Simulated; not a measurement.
Species: Au4+. Configuration: [Kr] 4d10 4f14 5s1 5p6 5d7 6d1 (not the ground configuration). Method: scalar-relativistic Kohn-Sham, PBEsol, spin-polarised, spherical densities, point nucleus; open shells are filled with parallel spins first (spin-orbit coupling, left out, can overturn this in heavy ions); computed with a radial shooting solver on a logarithmic mesh with Libxc functionals.

Radial electron density D(r) = 4 pi r^2 rho(r):

| r (bohr) | D(r) (e/bohr) | spin D(r) |
|---|---|---|
| 0.0006333 | 5.240 | 0.00361 |
| 0.0008582 | 8.304 | 0.00569 |
| 0.001172 | 13.14 | 0.00893 |
| 0.001589 | 20.20 | 0.0136 |
| 0.002171 | 30.63 | 0.0202 |
| 0.002942 | 44.48 | 0.0285 |
| 0.004019 | 62.32 | 0.0380 |
| 0.005447 | 81.58 | 0.0459 |
| 0.007442 | 99.24 | 0.0481 |
| 0.01009 | 108.8 | 0.0390 |
| 0.01378 | 107.1 | 0.0181 |
| 0.01867 | 98.96 | 0.000867 |
| 0.02551 | 99.82 | 0.0202 |
| 0.03457 | 121.2 | 0.0956 |
| 0.04723 | 146.1 | 0.184 |
| 0.06402 | 139.4 | 0.221 |
| 0.08746 | 116.2 | 0.330 |
| 0.1185 | 127.4 | 0.511 |
| 0.1619 | 132.9 | 0.220 |
| 0.2195 | 88.88 | 0.0342 |
| 0.2998 | 79.06 | 1.01 |
| 0.4063 | 87.63 | 0.725 |
| 0.5507 | 52.67 | 0.173 |
| 0.7523 | 25.43 | 2.57 |
| 1.02 | 18.47 | 4.20 |
| 1.393 | 9.680 | 2.82 |
| 1.888 | 2.860 | 1.03 |
| 2.579 | 0.7231 | 0.483 |
| 3.495 | 0.4144 | 0.401 |
| 4.775 | 0.1235 | 0.123 |
| 6.471 | 0.01012 | 0.0101 |
| 8.841 | 0.0001244 | 0.000124 |

D(r) has 4 maxima, at r = 0.0112, 0.0520, 0.145, 0.375 bohr, and minima at 0.0217, 0.0932, 0.266 bohr, inside which lie 1.88, 11.03, 30.00 electrons.

Run time: the calculation behind this took 0.44 s of wall time on one thread (processor not recorded).
